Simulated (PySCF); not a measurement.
Highest occupied level (eV) of eight compounds of closed-shell metals: PBE beside ωB97X, computed with PySCF for isolated molecules in the bases named; differences from unrounded values. The eight are the first of their class met in an unordered collection, after screening for sound electronic states; none was chosen by its value. Each molecule has one DFT geometry for both levels.

```csv
molecule,basis,ωB97X
"C2H6SZn, SMILES C[CH2][Zn][SH]",def2-TZVP,-9.45
"Ga(H)(OH)2(NH3) (GaH6NO2), SMILES N.[OH][GaH][OH] (of its parts, which are bonded in the computed structure), neutral, multiplicity 1",def2-TZVP,-10.01
"C2H6FNZn, SMILES C[N](C)[Zn][F]",def2-TZVP,-8.53
"Al(Cl)(Br)(vinyl) (C₂H₃AlBrCl), SMILES C=[CH][Al]([Cl])[Br]",def2-TZVP,-10.78
"Al(F)(Me)(NCO) (C2H3AlFNO), SMILES [CH3][Al]([F])[N]=C=O",def2-TZVP,-11.08
"CH₃F₂GaO, SMILES C[O][Ga]([F])[F]",def2-TZVP,-11.21
"Ga(H)(SeH)2 (GaH3Se2), SMILES [SeH][GaH][SeH]",def2-TZVPD,-9.40
"H₃NSeZn, SMILES [NH2][Zn][SeH]",def2-TZVPD,-9.24
```

**Question.** Estimate the PBE values and say how PBE differs from ωB97X over the set. (An estimate is asked for; the answer gives what the named calculation found.)

**Answer.** 
```csv
molecule,PBE,difference
"C2H6SZn, SMILES C[CH2][Zn][SH]",-5.87,3.59
"Ga(H)(OH)2(NH3) (GaH6NO2), SMILES N.[OH][GaH][OH] (of its parts, which are bonded in the computed structure), neutral, multiplicity 1",-5.88,4.13
"C2H6FNZn, SMILES C[N](C)[Zn][F]",-4.93,3.61
"Al(Cl)(Br)(vinyl) (C₂H₃AlBrCl), SMILES C=[CH][Al]([Cl])[Br]",-7.30,3.48
"Al(F)(Me)(NCO) (C2H3AlFNO), SMILES [CH3][Al]([F])[N]=C=O",-7.31,3.78
"CH₃F₂GaO, SMILES C[O][Ga]([F])[F]",-7.15,4.06
"Ga(H)(SeH)2 (GaH3Se2), SMILES [SeH][GaH][SeH]",-6.09,3.31
"H₃NSeZn, SMILES [NH2][Zn][SeH]",-5.87,3.37
```
PBE lies below ωB97X in 0 and above it in 8 of the eight; the mean signed difference is 3.67 and the largest 4.13 eV.
